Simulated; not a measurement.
**Ligand exchange: GeH(CH3)3 + SiH3I → GeH(CH3)2(SiH3) + CH3I**

Species: GeH(CH3)3, singlet; SiH3I `[SiH3]I`, singlet; GeH(CH3)2(SiH3), singlet; CH3I (methyl iodide) `CI`, singlet. The partners trade CH3 for SiH3: Ge–CH3 and I–SiH3 bonds give way to Ge–SiH3 and I–CH3.

Shapes, held fixed at every level: PBE0-D4/def2-TZVP. Programs: an electronic-structure code. Electronic energies: no zero-point or thermal term.

(1) Estimate ΔE of this reaction.

Results:

(1) The highest level, CCSD(T)/def2-TZVPP, gives ΔE = +101.6 kJ/mol; the levels span +90.4 to +111.6. The column of differences is taken from that level and isn't an error. No measured value is set beside it here. For atoms past krypton def2 sets carry core potentials with scalar relativity. Relativity is left out for Ge. Outer-core shells of Ge, I are correlated in most correlated rows, in sets that cover them unevenly.

```json
{"level": "PBE-D4/def2-TZVPP", "kind": "GGA", "ΔE (kJ/mol)": "+90.4", "less CCSD(T)/def2-TZVPP": "-11.2"}
{"level": "r2SCAN-D4/def2-TZVPP", "kind": "meta-GGA", "ΔE (kJ/mol)": "+101.6", "less CCSD(T)/def2-TZVPP": "0.0"}
{"level": "PBE0-D4/def2-TZVPP", "kind": "global hybrid", "ΔE (kJ/mol)": "+98.5", "less CCSD(T)/def2-TZVPP": "-3.1"}
{"level": "wB97X-V/def2-TZVPP", "kind": "range-separated hybrid", "ΔE (kJ/mol)": "+103.3", "less CCSD(T)/def2-TZVPP": "+1.7"}
{"level": "B2PLYP/def2-TZVPP", "kind": "double hybrid", "ΔE (kJ/mol)": "+102.5", "less CCSD(T)/def2-TZVPP": "+0.9"}
{"level": "MP2/def2-TZVPP", "kind": "perturbation theory", "ΔE (kJ/mol)": "+111.6", "less CCSD(T)/def2-TZVPP": "+10.0"}
{"level": "CCSD/def2-TZVPP", "kind": "coupled cluster or CI", "ΔE (kJ/mol)": "+104.0", "less CCSD(T)/def2-TZVPP": "+2.4"}
{"level": "CCSD(T)/def2-TZVPP", "kind": "coupled cluster or CI", "ΔE (kJ/mol)": "+101.6", "less CCSD(T)/def2-TZVPP": "0.0"}
```

Cost: 27 timed runs behind this (inputs of 5 to 14 atoms) took 0.6 s to 2.8 min of wall time each (median 2.8 s), on 2 to 4 threads of various AMD EPYC, Arm Neoverse and Intel Xeon processors (where recorded), plus one NVIDIA H100 GPU for 6 of the runs. Among them: PBE-D4/def2-TZVPP single point (4 runs), 0.65 to 2.7 s each on 2 to 4 threads, plus one NVIDIA H100 GPU for one of the runs; PBE0-D4/def2-TZVP vibrational analysis (3 runs), 15 s to 2.5 min each on 2 to 4 threads. This isn't a like-for-like benchmark. Some hosts and some GPUs were shared with other jobs. The program was a development build.
